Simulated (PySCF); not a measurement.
**Electron correlation in Pm⁴⁵⁺ (promethium, charge +45)**

[Ne] 3s2 3p4, high-spin 3P determinant. All numbers are calculated (PySCF 2.14, no relativity, point nucleus, in an uncontracted even-tempered set (16 s from 8.8 bohr⁻², ratio 2.5; 10 p from 11 bohr⁻², ratio 2.5; 4 d from 50 bohr⁻², ratio 2.7; 4 f from 74 bohr⁻², ratio 2.7)). Frozen: 1s2; 14 electrons correlated; the 17 highest virtual orbitals of each spin left out.

```tsv
level	correlation energy (mhartree)
CCSD	-568.59
(T)	-1.08
CCSD(T)	-569.67
```

Diagnostics: T1 = 0.00061, D1 = 0.0029, largest double amplitude 0.021.

A non-relativistic calculation at this Z misses sizeable relativistic shifts. Spin-orbit coupling is strong in this species (close to jj coupling), so the high-spin LS determinant is a model state, not a physical level.

Cost of the coupled-cluster step: roughly 16 core-seconds, for 14 correlated electrons.

Iterations:

```
CC2 = 0
CCSD nocc = (np.int64(8), np.int64(6)), nmo = (76, 76)
frozen orbitals [[0, 77, 78, 79, 80, 81, 82, 83, 84, 85, 86, 87, 88, 89, 90, 91, 92, 93], [0, 77, 78, 79, 80, 81, 82, 83, 84, 85, 86, 87, 88, 89, 90, 91, 92, 93]]
max_cycle = 100
direct = 0
conv_tol = 1e-08
conv_tol_normt = 1e-06
diis_space = 8
diis_start_cycle = 0
Init t2, MP2 energy = -0.550989305320529
Init E_corr(UCCSD) = -0.550989305321026
cycle = 1  E_corr(UCCSD) = -0.565119225018611  dE = -0.0141299197  norm(t1,t2) = 0.0092826
cycle = 2  E_corr(UCCSD) = -0.567888017501092  dE = -0.00276879248  norm(t1,t2) = 0.00201787
cycle = 3  E_corr(UCCSD) = -0.568595707546129  dE = -0.000707690045  norm(t1,t2) = 0.000468592
cycle = 4  E_corr(UCCSD) = -0.568587723287798  dE = 7.98425833e-06  norm(t1,t2) = 1.9345e-05
cycle = 5  E_corr(UCCSD) = -0.568587830616161  dE = -1.07328363e-07  norm(t1,t2) = 1.1721e-06
cycle = 6  E_corr(UCCSD) = -0.568587853313317  dE = -2.26971563e-08  norm(t1,t2) = 5.96411e-08
cycle = 7  E_corr(UCCSD) = -0.568587851691162  dE = 1.62215508e-09  norm(t1,t2) = 7.70077e-09
UCCSD converged
E(UCCSD) = -7795.558767592954  E_corr = -0.5685878516911618
UCCSD(T) correction = -0.00108180097462002
```

At this charge a non-relativistic calculation is a model, useful for the Z dependence of the correlation energy.

Spin-orbit coupling is strong in this species, so the high-spin LS determinant is a model state.
